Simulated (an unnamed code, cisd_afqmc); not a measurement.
Species: SnO2H2, charge 0, singlet. SnO2H2 (SMILES [OH][Sn][OH]).
B3LYP-D3(BJ)/def2-TZVP minimum from the unnamed code:
```xyz
5

Sn    -0.0325    -0.0071     0.3738
O      0.5535     1.4412    -0.8476
H      0.5378     1.1722    -1.7755
O     -0.3360    -1.2740    -1.1501
H     -0.6510    -2.1574    -0.9321
```
Charge 0, spin multiplicity 1.

Atomisation energy term by term, kcal/mol (programs: unnamed code, cisd_afqmc). Radicals and triplets start from unrestricted determinants; spin-orbit coupling is neglected. Cores are frozen in correlated methods (noble-gas shells, and filled d and f shells in the p block). Past Kr the def2 sets carry scalar-relativistic core potentials. AFQMC/CISD: phaseless, guided by CISD from CCSD amplitudes; bars are statistical, one sigma. Outlying blocks are dropped, and bars are widened where a walk drifts. Over all cases where full CI ran beside it in this data, AFQMC minus full CI had a median of +0.1 mEh and passed +0.4 mEh in a tenth of the cases. CBS(X,Y): correlation extrapolated as X^-3, Hartree-Fock from the larger set. A bracket is a step between two methods taken in the basis named. For partners of very few electrons the exact lower level stands in for a higher one. Spin-orbit terms, left out, reach several kcal/mol for Br and I, and more for heavier atoms.

```csv
term,basis,kcal/mol
Hartree-Fock,def2-QZVPP,249.45
CCSD correlation,"CBS(def2-TZVPP,def2-QZVPP)",147.58
(T),"CBS(def2-TZVPP,def2-QZVPP)",11.55
CCSDT(Q) - CCSD(T),def2-TZVPP,0.41
sum: De,,409.0
```

The step beyond CCSD(T) by other levels: AFQMC/CISD in def2-SVP 1.46 ± 0.26; CCSDT(Q) in def2-SVP 1.20 kcal/mol.
